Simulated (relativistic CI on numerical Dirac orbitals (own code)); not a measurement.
## Energy levels of Md43+

Method of calculation: Dirac-Coulomb-Breit CI, separate exchange-only KLI orbitals for each configuration, QED by a radiative potential, unscaled Slater integrals (own radial code, finite nucleus).

CI space (outside the closed core [Ar] 3d10): 4s2.4p6.4d10.4f12, 4s2.4p6.4d9.4f13, 4s2.4p6.4d10.4f11.5s, 4s2.4p6.4d8.4f14, 4s2.4p6.4d10.4f10.5s2, 4s2.4p6.4d10.4f11.5p, 4s2.4p5.4d10.4f13, 4s2.4p6.4d10.4f10.5s.5p, 4s2.4p6.4d10.4f11.5d, 4s2.4p6.4d9.4f12.5s, 4s2.4p6.4d10.4f10.5p2, 4s2.4p6.4d10.4f10.5s.5d, 4s2.4p6.4d9.4f11.5s2, 4s2.4p4.4d10.4f14, 4s.4p6.4d10.4f13, 4s2.4p6.4d8.4f13.5s, 4s2.4p6.4d10.4f11.5f, 4s2.4p6.4d9.4f12.5p, 4s2.4p5.4d9.4f14, 4s2.4p6.4d10.4f11.6s, 4s2.4p6.4d10.4f11.5g, 4s2.4p6.4d10.4f11.6p, 4s2.4p6.4d8.4f13.5d, 4s2.4p6.4d10.4f11.6d, 4s2.4p5.4d10.4f12.5s, 4p6.4d10.4f14, 4s.4p6.4d9.4f14, 4s2.4p6.4d10.4f11.7s, 4s2.4p4.4d10.4f13.5s, 4s.4p6.4d10.4f12.5s, 4s.4p5.4d10.4f14, 4s.4p5.4d10.4f13.5s, 4p6.4d10.4f13.5s, 4s.4p6.4d10.4f12.6s. Levels of other configurations are missing.

The lowest level is 4s2.4p6.4d10.4f12 3H_6, with 94 % of that term; Hund's rules for 4s2.4p6.4d10.4f12 give 3H with J = 6, in agreement.

```tsv
No.	Configuration	Term	J	E (eV)	%	Next component (%)	Landé g
1	4s2.4p6.4d10.4f12	3H	6	0.000	94	6 1I	1.150
2	4s2.4p6.4d10.4f12	3F	4	1.768	60	36 1G	1.136
3	4s2.4p6.4d10.4f12	1D	2	8.523	53	26 3P	1.054
4	4s2.4p6.4d10.4f12	3P	0	19.432	61	39 1S	
5	4s2.4p6.4d10.4f12	3H	5	20.063	100		1.026
6	4s2.4p6.4d10.4f12	1G	4	22.283	37	36 3F	1.030
7	4s2.4p6.4d10.4f12	3F	3	22.896	100		1.076
8	4s2.4p6.4d10.4f12	3P	2	28.949	58	41 3F	1.145
9	4s2.4p6.4d10.4f12	1I	6	30.678	94	6 3H	1.003
10	4s2.4p6.4d10.4f12	3P	1	33.099	100		1.494
11	4s2.4p6.4d10.4f12	3H	4	42.035	69	27 1G	0.862
12	4s2.4p6.4d10.4f12	1D	2	48.028	45	38 3F	0.945
13	4s2.4p6.4d10.4f12	1S	0	62.418	61	39 3P	
14	4s2.4p6.4d10.4f11.5s	5I°	8	309.488	80	19 3K°	1.217
15	4s2.4p6.4d10.4f11.5s	3I°	7	311.945	56	21 5I°	1.111
16	4s2.4p6.4d10.4f11.5s	3G°	5	315.015	45	37 5F°	1.237
17	4s2.4p6.4d10.4f11.5s	3F°	4	316.372	24	24 1G°	1.045
18	4s2.4p6.4d10.4f11.5s	3H°	6	316.953	50	39 5G°	1.210
19	4s2.4p6.4d10.4f11.5s	1H°	5	318.483	27	26 3H°	1.056
20	4s2.4p6.4d10.4f11.5s	3P°	2	318.515	39	22 3D°	1.413
21	4s2.4p6.4d10.4f11.5s	3D°	1	319.201	40	23 1P°	0.920
22	4s2.4p6.4d10.4f11.5s	3D°	3	324.588	61	14 5D°	1.299
23	4s2.4p6.4d10.4f11.5s	3D°	2	325.451	34	32 1D°	1.015
24	4s2.4p6.4d10.4f11.5s	3F°	4	327.770	47	20 5D°	1.265
25	4s2.4p6.4d10.4f11.5s	3F°	3	328.897	27	25 1F°	1.034
26	4s2.4p6.4d10.4f11.5s	5I°	7	329.783	71	23 3I°	1.152
27	4s2.4p6.4d10.4f11.5s	5I°	6	330.705	52	39 3I°	1.036
28	4s2.4p6.4d10.4f11.5s	5F°	5	334.683	37	26 3H°	1.141
29	4s2.4p6.4d10.4f11.5s	3H°	4	334.796	32	26 5F°	0.983
30	4s2.4p6.4d10.4f11.5s	5G°	6	335.803	40	31 3H°	1.188
```

Energies count from the lowest computed level; ° marks odd parity.

The mean weight of the leading LS term, summed over parents, in these 30 levels is 56 %, and that of the leading jj configuration (from the same eigenvectors) 97 %, so jj coupling describes them better and the LS labels are nominal.

At this charge energies of transitions that change n are usually good to better than 1 %, and those within a shell (Δn = 0) to a few per cent.

LS names give the leading component of a level, which can be under half, so a name can repeat, a term be missing and a line seem to break the LS rules.

Run time: the calculation behind this took 21 s of wall time on one thread (processor not recorded).
